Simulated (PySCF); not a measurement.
A series of related molecules.

All values: B3LYP/def2-SVPD (PySCF) at PBE0-D3(BJ)/def2-SVP geometries, gas phase, one conformer each. Core orbitals are frozen in the response; Δα² is half the sum of the squared differences of the principal polarisabilities.

Question: Rank by polarisability anisotropy Δα, highest first.
A. `[OH:1][B:2]([OH:3])[c:4]1[cH:5][cH:6][cH:7][c:8]2[c:9]1[CH:10]=[CH:11][SiH2:12]2` with H–O1–B2–O3 -1°, O1–B2–O3–H 173°
B. `[SiH3:1][O:2][c:3]1[cH:4][cH:5][cH:6][c:7]2[c:8]1[CH:9]=[CH:10][SiH2:11]2` with Si1–O2–C3–C4 -2°
C. `[F:1][CH:2]([F:3])[c:4]1[cH:5][cH:6][cH:7][c:8]2[c:9]1[CH:10]=[CH:11][SiH2:12]2` with F1–C2–C4–C5 120°
D. `[O:1]=[C:2]([OH:3])[c:4]1[cH:5][cH:6][cH:7][c:8]2[c:9]1[CH:10]=[CH:11][SiH2:12]2` with O1–C2–O3–H 0°, O1–C2–C4–C5 -2°
E. `C#Cc1cccc2c1C=C[SiH2]2`

Answer: E (15.32 Å³), D (14.33 Å³), B (13.94 Å³), A (13.03 Å³), C (11.78 Å³).

All values together:

```
                    SMILES    formula  μ (D)  HOMO (eV)  LUMO (eV)  α (Å³)  Δα (Å³)  electrons  α per electron (Å³)
  FC(F)c1cccc2c1C=C[SiH2]2   C9H8F2Si   2.00      -6.68      -1.88   19.60    11.78         94                0.209
[SiH3]Oc1cccc2c1C=C[SiH2]2  C8H10OSi2   1.41      -6.19      -1.62   22.66    13.94         94                0.241
  OB(O)c1cccc2c1C=C[SiH2]2  C8H9BO2Si   0.92      -6.54      -1.81   20.95    13.03         92                0.228
    C#Cc1cccc2c1C=C[SiH2]2    C10H8Si   0.22      -6.43      -1.81   21.80    15.32         82                0.266
 O=C(O)c1cccc2c1C=C[SiH2]2   C9H8O2Si   1.62      -6.72      -2.09   20.88    14.33         92                0.227
    O=Cc1cccc2c1C=C[SiH2]2    C9H8OSi   3.16      -6.88      -2.30   20.29    14.27         84                0.242
```

Conformers: `[F:1][CH:2]([F:3])[c:4]1[cH:5][cH:6][cH:7][c:8]2[c:9]1[CH:10]=[CH:11][SiH2:12]2` with F1–C2–C4–C5 120°; `[SiH3:1][O:2][c:3]1[cH:4][cH:5][cH:6][c:7]2[c:8]1[CH:9]=[CH:10][SiH2:11]2` with Si1–O2–C3–C4 -2°; `[OH:1][B:2]([OH:3])[c:4]1[cH:5][cH:6][cH:7][c:8]2[c:9]1[CH:10]=[CH:11][SiH2:12]2` with H–O1–B2–O3 -1°, O1–B2–O3–H 173°; `[O:1]=[C:2]([OH:3])[c:4]1[cH:5][cH:6][cH:7][c:8]2[c:9]1[CH:10]=[CH:11][SiH2:12]2` with O1–C2–O3–H 0°, O1–C2–C4–C5 -2°; `[O:1]=[CH:2][c:3]1[cH:4][cH:5][cH:6][c:7]2[c:8]1[CH:9]=[CH:10][SiH2:11]2` with O1–C2–C3–C4 0°.

Question: How closely does the mean polarisability follow the number of electrons in this set?

Answer: The correlation coefficient is -0.05; α per electron runs from 0.209 to 0.266 Å³.

Time and hardware: 6 timed runs behind this (TDDFT B3LYP/def2-SVPD; inputs of 19 to 21 atoms) took 1.9 to 4.2 min of wall time each (median 2.3 min), on one thread of various Arm Neoverse processors. The hosts were shared with other jobs.
